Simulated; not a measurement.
One composition, many first guesses: [Ge(OH)4]+. Multiplicity 2 throughout.

Start A:

```xyz
9

O      0.3817     1.2956    -0.7022
Ge    -0.0513    -0.1035     0.2076
O     -1.1894     0.2001     1.4659
O     -0.7833    -1.2227    -0.8766
O      1.3895    -0.6817     0.9483
H     -0.2181     1.5364    -1.4049
H     -1.4753     1.1076     1.5454
H     -0.2346    -1.5117    -1.6023
H      2.1810    -0.6203     0.4185
```
Charge +1, spin multiplicity 2.

Level of theory: PBE0/def2-TZVP, unrestricted as run.

|  | start | first stationary point | final structure | point group; torsions O1-Ge2-O3-H7, O1-Ge2-O4-H8 (°) | ΔE (kcal/mol) |
|---|---|---|---|---|---|
| A | torsions set: O1-Ge2-O3-H7 = 0 deg, O1-Ge2-O4-H8 = 60 deg | minimum | same bonds | C1; -24, 15 | 2.8 |
| B | flat 2D drawing taken as the geometry | minimum | same bonds | C1; -121, -92 | 2.8 |
| C | torsions set: O1-Ge2-O3-H7 = 180 deg, O1-Ge2-O4-H8 = 60 deg | minimum | same bonds | Cs; 180, 17 | 1.3 |
| D | torsions set: O1-Ge2-O3-H7 = -60 deg, O1-Ge2-O4-H8 = 60 deg | minimum | same bonds | C1; -134, 77 | 0.4 |
| E | torsions set: O1-Ge2-O3-H7 = 90 deg, O1-Ge2-O4-H8 = 180 deg | minimum | same bonds | C1; 33, 166 | 0.4 |
| F | torsions set: O1-Ge2-O3-H7 = 90 deg, O1-Ge2-O4-H8 = 120 deg | minimum | same bonds | Cs; 92, 137 | 1.3 |
| G | reference geometry (rough parent molecule geometry) | minimum | same bonds | C2; -24, -175 | 0.0 |

ΔE is the electronic energy of the final structure above the lowest one found. Bonds are judged by distance (1.2 times the sum of covalent radii, 1.32 for bridging hydrogen, 1.5 where pieces are held stiffly; atoms across a flat four-ring of two O, N, S or halogen bridges, and doubly bridged s-block atoms, are not joined). These are local relaxations, not a global search.
B: The run left the plane of its flat start without a push: numerical noise or an electronic solution of lower symmetry broke it.
